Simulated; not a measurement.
A set of 12 reactions (bond dissociation), with CCSD(T)/CBS values in kJ/mol:

```tsv
reaction	ΔE
`O[SiH2][SeH]` → `[OH]`• + `[SiH2][SeH]`•	539.5
`[SH][Mg][Cl]` → `[Mg][Cl]`• + `[SH]`•	367.5
`O=C(O)[SiH2][SeH]` → `O=[C]O`• + `[SiH2][SeH]`•	354.3
`F[SiH2]N[SiH3]` → F• + `[SiH2]N[SiH3]`•	675.4
`N[Si](O)(Cl)Cl` → H• + `N[Si]([O])(Cl)Cl`•	541.5
`[OH][Al]([F])[Cl]` → H• + `[O][Al]([F])[Cl]`•	550.1
`C[CH2][Mg][Br]` → Br• + `C[CH2][Mg]`•	456.6
`CCB(C)O` → `C[B]CC`• + `[OH]`•	651.3
`[CH3][Al]([OH])[SH]` → `[CH3][Al][SH]`• + `[OH]`•	558.8
`B[S][GeH3]` → `[BH2]`• + `[S][GeH3]`•	486.9
`[CH3][GeH]([CH3])[SiH3]` → `[CH3][GeH][CH3]`• + `[SiH3]`•	327.1
`F[SiH2]N[SiH3]` → H• + `F[SiH2]N[SiH2]`•	407.4
```

Gas-phase electronic energies from the program, PBE0-D4/def2-TZVP geometries. CCSD(T)/CBS is the MP2 limit (def2-TZVPP, def2-QZVPP) plus CCSD(T) − MP2 in def2-TZVPP, frozen cores. This one scheme is used for every species, atoms too. DFT in def2-TZVPP. B3LYP here is the variant with VWN-RPA as its local correlation; programs differ in this. Open shells (•) are unrestricted, without spin–orbit coupling. Spin–orbit coupling would lower the free atoms: a little for F; clearly for Br. For Br, Ge, Mg, Se outer-core shells are correlated without core-valence functions, so the limit isn't a true one: a few kJ/mol of doubt a bond, and 10 to 20 or more in all where bonds break to atoms. Scalar relativity is left out up to krypton. Each species was taken in one conformer, which may not be the lowest.

Give the mean, mean absolute and largest difference (level minus CCSD(T)/CBS, kJ/mol) for: r2SCAN-D4, PBE0-D4, ωB97X-V, ωB97M-V, PBE, r2SCAN, B3LYP, SCS-MP2/def2-TZVPP, CCSD/def2-TZVPP, CCSD(T)/def2-TZVPP, HF/def2-QZVPP, HF/CBS(def2), MP2/CBS(def2), CCSD/CBS(def2). (An estimate is asked.)

The calculation gave: 
| level | mean | mean absolute | largest |
| --- | --- | --- | --- |
| r2SCAN-D4 | -28.3 | 28.3 | -48.5 |
| PBE0-D4 | -25.8 | 25.8 | -37.2 |
| ωB97X-V | -9.9 | 10.0 | -20.3 |
| ωB97M-V | -6.0 | 7.1 | -23.2 |
| PBE | -27.8 | 27.8 | -60.2 |
| r2SCAN | -29.3 | 29.3 | -49.0 |
| B3LYP | -32.1 | 32.1 | -44.6 |
| SCS-MP2/def2-TZVPP | -4.2 | 7.8 | -26.8 |
| CCSD/def2-TZVPP | -23.6 | 23.6 | -39.3 |
| CCSD(T)/def2-TZVPP | -16.3 | 16.3 | -33.3 |
| HF/def2-QZVPP | -132.9 | 132.9 | -163.1 |
| HF/CBS(def2) | -132.9 | 132.9 | -163.0 |
| MP2/CBS(def2) | 18.8 | 20.4 | 34.1 |
| CCSD/CBS(def2) | -7.3 | 7.4 | -14.1 |

The largest T1 diagnostic in the set is 0.024, for `N[Si]([O])(Cl)Cl`• (customary mark 0.045).

CCSD(T)/CBS is a level of theory with its own doubt, and the functionals carry their triple-zeta basis error, so these figures describe this set and don't rank the functionals.

Wall times of runs on species here (2 to 14 atoms): PBE0-D4/def2-TZVPP single point (27 runs), 0.41 to 7.5 s each on 2 to 4 threads, plus one NVIDIA H100 GPU for one of the runs; CCSD(T)/def2-QZVPP single point (9 runs), 2.7 to 49 s each on 2 threads, plus one NVIDIA H100 GPU for 3 of the runs; PBE0-D4/def2-TZVP relaxation (27 runs), 1.4 s to 2.8 min each on 2 to 4 threads, plus one NVIDIA H100 GPU for 3 of the runs; PBE0-D4/def2-TZVP vibrational analysis (24 runs), 1.7 s to 4.9 min each on 2 to 4 threads, plus one NVIDIA H100 GPU for one of the runs. They ran on various AMD EPYC, Arm Neoverse and Intel Xeon processors (where recorded). Some hosts and some GPUs were shared with other jobs. The program was a development build.
